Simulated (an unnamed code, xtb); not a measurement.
One start relaxed at several levels (xtb for GFN2-xTB, else the unnamed code in def2-TZVP; correlated levels with the program's default frozen cores; the unnamed code runs restricted): GaCl3 (intended: SMILES [Cl][Ga]([Cl])[Cl]), every atom displaced at random, sigma 0.10 A.

```xyz
4

Ga    -0.0150     0.0984    -0.0431
Cl     1.2865    -1.7467     0.7729
Cl    -2.1887    -0.0539    -0.0769
Cl     0.9172     1.7022    -0.6529
```
Charge 0, spin multiplicity 1.

MP2 started from a stationary point reached with PBE0-D3(BJ)/def2-TZVP. Bonds are judged by distance (1.2 times the sum of covalent radii, 1.32 for bridging hydrogen, 1.5 where pieces are held stiffly; atoms across a flat four-ring of two O, N, S or halogen bridges, and doubly bridged s-block atoms, are not joined).

| level | first stationary point | lowering from it (kcal/mol) | final structure | point group | Cl–Ga bonds (Å) | lowest mode (cm⁻¹) | rough cost (core-s, shared machine) |
|---|---|---|---|---|---|---|---|
| GFN2-xTB | minimum | 0.0 | same bonds | D3h | 2.089 | 104 | - |
| PBE0-D3(BJ) | minimum | 0.0 | same bonds | D3h | 2.112 | 123 | 200 |
| MP2 | minimum | 0.0 | same bonds | D3h | 2.110 | 126 | 200 (from a pre-relaxed start) |
